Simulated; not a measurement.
The gradient vanishes at this geometry of CH5FSi2 (point group Cs).

```xyz
9

C      1.8385    -0.2592     0.0440
Si     0.2557    -0.7293    -0.4769
Si    -1.5253     0.5859     0.2219
F      2.9839    -0.9096    -0.2691
H      2.0355     0.6057     0.6705
H      0.1112    -1.9267    -1.3287
H     -2.4872    -0.2056     1.0254
H     -0.9640     1.6782     1.0505
H     -2.2484     1.1605    -0.9375
```
Charge 0, spin multiplicity 1.

Q: A frequency calculation with B3LYP (VWN5)/def2-TZVP, restricted follows. What does it show?

A: Minimum. Harmonic wavenumbers (cm⁻¹): 83, 111, 148, 302, 400, 445 (the lowest ones). Another start of this set ends 59.6 kcal/mol lower at this level (F[SiH2]C=[SiH2]; C1).
